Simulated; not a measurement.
Pt(allyl)Cl(PH3) (C3H8ClPPt). Total charge 0; singlet. Geometry B3LYP-D4/def2-SVP; atoms count from 1.

```tsv
atom	x (Å)	y (Å)	z (Å)
Pt1	0.2212	-0.3444	-0.3546
C2	1.4450	1.4215	-0.7684
C3	0.9354	1.4666	0.5531
C4	-0.4735	1.3783	0.7518
H5	0.9007	1.9011	-1.5892
H6	2.5174	1.2845	-0.9247
H7	1.6126	1.3034	1.3987
H8	-1.1542	1.9011	0.0699
H9	-0.8467	1.2585	1.7731
Cl10	1.1420	-1.8848	-1.9248
P11	-1.2634	-2.0350	0.1628
H12	-0.6955	-3.2649	0.5715
H13	-2.0884	-2.4972	-0.8910
H14	-2.2525	-1.8887	1.1719
```

In the def2 sets Pt takes a core potential; there is no spin–orbit coupling.

(1) Estimate the Mulliken populations from the PBE0/def2-TZVP orbitals of the program.

(2) And the Mayer bond orders between heavy atoms (over 0.3)?

## Answers

(1) 
```tsv
atom	charge (e)	d electrons
Pt1	0.36	8.57
C2	-0.31	–
C3	-0.16	–
C4	-0.39	–
H5	0.17	–
H6	0.15	–
H7	0.15	–
H8	0.17	–
H9	0.14	–
Cl10	-0.50	–
P11	-0.10	–
H12	0.12	–
H13	0.12	–
H14	0.09	–
```
Mulliken values depend strongly on the basis.

(2) Pt1–C2 0.55 (2.19 Å); Pt1–C3 0.46 (2.15 Å); Pt1–C4 0.66 (2.16 Å); Pt1–Cl10 0.67 (2.38 Å); Pt1–P11 0.82 (2.31 Å); C2–C3 1.28 (1.42 Å); C3–C4 1.25 (1.43 Å).
